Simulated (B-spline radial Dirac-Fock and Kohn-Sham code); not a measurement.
**Electron momentum distribution of Po¹³⁺: Compton profiles**

System: the Po¹³⁺ ion, configuration [Xe] 4f14 5d3.

Model: the impulse approximation on Dirac-Fock orbitals of the configuration average with a finite nucleus. Program: an atomic code on a B-spline grid. pz is in atomic units of momentum; subshell profiles are per electron, for a selection of subshells; open shells are spread over both j values by their weights.

| pz | J total | J 2s1/2 | J 3d3/2 | J 5s1/2 | J 5d5/2 |
| --- | --- | --- | --- | --- | --- |
| 0 | 5.338 | 0.0304 | 0.0274 | 0.280 | 0.165 |
| 0.3 | 5.314 | 0.0304 | 0.0274 | 0.270 | 0.165 |
| 0.4 | 5.295 | 0.0304 | 0.0274 | 0.262 | 0.165 |
| 0.5 | 5.270 | 0.0304 | 0.0274 | 0.253 | 0.165 |
| 0.6 | 5.240 | 0.0304 | 0.0274 | 0.241 | 0.165 |
| 0.8 | 5.160 | 0.0303 | 0.0274 | 0.215 | 0.164 |
| 1 | 5.054 | 0.0303 | 0.0274 | 0.185 | 0.163 |
| 1.2 | 4.923 | 0.0302 | 0.0274 | 0.155 | 0.161 |
| 1.4 | 4.768 | 0.0302 | 0.0274 | 0.126 | 0.158 |
| 1.6 | 4.592 | 0.0301 | 0.0274 | 0.100 | 0.151 |
| 1.8 | 4.403 | 0.0300 | 0.0274 | 0.0783 | 0.143 |
| 2 | 4.205 | 0.0299 | 0.0274 | 0.0610 | 0.132 |
| 2.5 | 3.723 | 0.0297 | 0.0274 | 0.0362 | 0.0978 |
| 3 | 3.319 | 0.0294 | 0.0274 | 0.0294 | 0.0627 |
| 4 | 2.776 | 0.0286 | 0.0274 | 0.0277 | 0.0190 |
| 5 | 2.383 | 0.0276 | 0.0273 | 0.0190 | 0.00775 |
| 7 | 1.649 | 0.0252 | 0.0267 | 0.00462 | 0.00646 |
| 10 | 0.9420 | 0.0208 | 0.0243 | 0.00316 | 0.00212 |
| 15 | 0.4664 | 0.0133 | 0.0167 | 0.000697 | 0.000438 |
| 20 | 0.2622 | 0.00733 | 0.00925 | 0.000305 | 0.000388 |
| 30 | 0.1029 | 0.00180 | 0.00214 | 0.000145 | 0.000115 |
| 40 | 0.04863 | 0.000789 | 0.000483 | 2.62e-05 | 2.53e-05 |
| 60 | 0.01571 | 0.000693 | 3.55e-05 | 9.38e-06 | 1.60e-06 |
| 100 | 0.003465 | 0.000263 | < 1e-6 | 4.06e-06 | < 1e-6 |

J(0) = 5.338. The 5p3/2 subshell gives the largest part, 15 %.

Mean momentum ⟨p⟩ by subshell (a.u.): 1s1/2 94.3, 2s1/2 33.6, 2p1/2 44.0, 2p3/2 37.2, 3s1/2 16.9, 3p1/2 20.1, 3p3/2 18.1, 3d3/2 21.7, 3d5/2 21.1, 4s1/2 8.87, 4p1/2 9.98, 4p3/2 9.13, 4d3/2 10.2, 4d5/2 9.89, 4f5/2 10.6, 4f7/2 10.4, 5s1/2 4.30, 5p1/2 4.64, 5p3/2 4.30, 5d3/2 4.45, 5d5/2 4.35.

Values without a named source are computed, but for edge energies of neutral atoms, which are taken from tables.
